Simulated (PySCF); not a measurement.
Deuteron quadrupole couplings in `CO[Si](O)(OC)SC`

Compound: C3H10O3SSi.
Atom-mapped SMILES: `[CH3:1][O:2][Si:3]([OH:4])([O:5][CH3:6])[S:7][CH3:8]` (hydrogens: H9, H10, H11 on C1; H12 on O4; H13, H14, H15 on C6; H16, H17, H18 on C8)

Structure used (GFN2-xTB), in Å, numbered top down from 1:
```
atom  x, y, z in Å
C1    -1.7141   -1.9113   -1.1769
O2    -1.5321   -0.6992   -0.4905
Si3   -0.2530   -0.2017    0.3679
O4    -0.0352   -0.9043    1.8134
O5    -0.4940    1.3654    0.7035
C6    -0.8457    2.3845   -0.1968
S7     1.5215   -0.6087   -0.7618
C8     2.7886   -0.1184    0.4521
H9    -0.8505   -2.1282   -1.8075
H10   -1.8522   -2.7296   -0.4681
H11   -2.6057   -1.8050   -1.7947
H12   -0.4303   -0.5120    2.5886
H13   -1.7234    2.0959   -0.7751
H14   -0.0204    2.5903   -0.8812
H15   -1.0657    3.2754    0.3911
H16    3.7519   -0.2482   -0.0285
H17    2.7096   -0.7588    1.3236
H18    2.6421    0.9202    0.7295
```

Level: PBE0/pcSseg-1 (PySCF, non-relativistic); Q(2H) = 0.00286 b; rigid geometry, the same for H and D, with no vibrational averaging.

Problem. Rank these positions by the coupling χzz of a deuteron there, largest first.
A. H18 (methyl hydrogen)
B. H12 (hydroxyl hydrogen)
C. H10 (methyl hydrogen)

Solution. B (341 kHz), A (212 kHz), C (200 kHz).

Problem. Tabulate Vzz, the asymmetry η and χzz = 234.96 MHz × Q × Vzz for every hydrogen position.

Solution. 
| atom | bonded to | bond length (Å) | Vzz (au) | η | χzz (kHz) |
| --- | --- | --- | --- | --- | --- |
| H9 | C1 | 1.091 | 0.2957 | 0.10 | 199 |
| H10 | C1 | 1.091 | 0.2983 | 0.08 | 200 |
| H11 | C1 | 1.090 | 0.3026 | 0.07 | 203 |
| H12 | O4 | 0.955 | 0.5079 | 0.05 | 341 |
| H13 | C6 | 1.090 | 0.2995 | 0.08 | 201 |
| H14 | C6 | 1.092 | 0.2975 | 0.08 | 200 |
| H15 | C6 | 1.090 | 0.3034 | 0.07 | 204 |
| H16 | C8 | 1.084 | 0.3187 | 0.05 | 214 |
| H17 | C8 | 1.084 | 0.3147 | 0.03 | 211 |
| H18 | C8 | 1.085 | 0.3153 | 0.04 | 212 |

Problem. Average by the element that carries the hydrogen.

Solution. on C: 205 kHz over 9 positions, mean bond length 1.089 Å; on O: 341 kHz over 1 position, mean bond length 0.955 Å.

Problem. Give the 2H NMR doublet splittings at H18 for a magnetic field along the z, y and x axes of the gradient: 3χ/2, 3χ(1 + η)/4, 3χ(1 − η)/4.

Solution. With |χ| = 211.9 kHz and η = 0.039: 318, 165 and 153 kHz, to first order and without motion.

The structure is a single GFN2-xTB conformer in the gas phase; no vibrational or solvent corrections. GFN2-xTB bond lengths can be off by several hundredths of an ångström, more for odd bonds, and the gradients follow them. With a basis this small, the couplings can be 20 % off.

Run time: the PBE0/pcSseg-1 NMR shielding run behind this (18 atoms in its input) needed 66 s on one thread of Arm Neoverse N1, with a peak memory of 0.91 GiB. The host was shared, so the time is rough.
